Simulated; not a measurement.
Consider the ligand exchange at a Ge–N bond: `C=[N][GeH2][NH2]` + `N[SiH](O)Cl` → `[NH2][GeH2][O][SiH](N)Cl` + `C=N`.

Isolated molecules relaxed with PBE0-D4/def2-TZVP; ΔE leaves out vibrations. CCSD(T)/CBS adds triple-zeta CCSD(T) − MP2 to the extrapolated MP2 energy (def2 sets, frozen cores). This one scheme is used for every species. DFT in def2-TZVPP. For Ge outer-core shells are correlated without core-valence functions, which leaves a few kJ/mol of doubt a bond. Scalar relativity is left out up to krypton. One conformer a species, not always the lowest.

`C=[N][GeH2][NH2]`:

Cartesian coordinates in Å:
```
C 1.844 -0.444 0.663
N 0.933 -0.770 -0.140
Ge -0.816 -0.194 0.199
N -1.484 0.810 -1.175
H 2.878 -0.762 0.480
H 1.694 0.159 1.576
H -0.812 0.679 1.474
H -1.684 -1.453 0.319
H -0.979 1.668 -1.348
H -1.572 0.307 -2.048
```

`N[SiH](O)Cl`:

Cartesian coordinates in Å:
```
N -0.921 -0.770 0.122
Si 0.404 0.282 0.282
O 1.318 0.289 -1.069
Cl -0.440 2.117 0.675
H -1.796 -0.568 0.576
H -0.792 -1.755 -0.042
H 1.371 -0.001 1.359
H 0.856 0.406 -1.902
```

`[NH2][GeH2][O][SiH](N)Cl`:

Cartesian coordinates in Å:
```
N 0.662 -1.944 0.530
Ge 1.701 -0.525 0.070
O 0.854 1.057 0.245
Si -0.726 1.375 0.193
N -1.461 0.520 -1.096
Cl -1.724 0.709 1.873
H -0.182 -2.019 -0.023
H 0.412 -1.983 1.508
H 2.071 -0.636 -1.414
H 2.896 -0.434 1.022
H -0.872 2.844 0.181
H -1.186 0.727 -2.044
H -2.445 0.309 -1.044
```

`C=N`:

Z-matrix (Å, degrees):
```
C
N 1 1.261
H 1 1.096 2 124.9
H 1 1.092 2 118.8 3 -180.0
H 2 1.021 1 111.0 3 -0.0
```

| level | ΔE (kJ/mol) |
| --- | --- |
| PBE0-D4 | -51.3 |
| ωB97M-V | -55.1 |
| r2SCAN | -50.9 |
| CCSD/def2-TZVPP | -55.8 |
| HF/def2-QZVPP | -56.9 |
| MP2/def2-QZVPP | -51.2 |
| HF/CBS(def2) | -57.0 |
| MP2/CBS(def2) | -50.0 |

(1) What does CCSD(T)/CBS give? (An estimate is asked.)

Largest T1 diagnostic among the species: 0.012.

Results:

(1) The program gave: -53.0 kJ/mol. The listed levels differ from it by 1.7, -2.1, 2.1, -2.8, -3.9, 1.8, -4.0, 3.0 kJ/mol.

The D4 term adds −9.3 kJ/mol with B3LYP and −5.7 kJ/mol with PBE0; it sums over pairs of atoms, weighted by their polarisabilities, and B3LYP, whose exchange is more repulsive, gets the larger term. From PBE to PBE0 (25 % exact exchange), in def2-TZVPP and without D4, ΔE moves by −3.2 kJ/mol.

B3LYP here is the variant with VWN-RPA as its local correlation; programs differ in this.

CCSD(T)/CBS has its own doubt, a few kJ/mol and more with outer-core shells, so smaller differences from it don't rank the levels.

Wall times of runs on species here (5 to 13 atoms): PBE0-D4/def2-TZVPP single point (4 runs), 0.8 to 7.5 s each on 2 to 4 threads, plus one NVIDIA H100 GPU for one of the runs; B97M-V/def2-TZVPP single point (2 runs), 3.2 to 12 s each on 2 threads; CCSD(T)/def2-QZVPP single point, 21 s on 2 threads; MP2/def2-QZVPP single point (3 runs), 7.5 to 24 s each on 2 to 4 threads, plus one NVIDIA H100 GPU for one of the runs; CCSD(T)/def2-TZVPP single point (4 runs), 2.5 s to 2.4 min each on 2 to 4 threads, plus one NVIDIA H100 GPU for one of the runs; PBE0-D4/def2-TZVP vibrational analysis (2 runs), 11 s to 2.2 min each on 2 threads. They ran on AMD EPYC 7R13 or Arm Neoverse V1 (where recorded). Some hosts and some GPUs were shared, and the program was a development build.
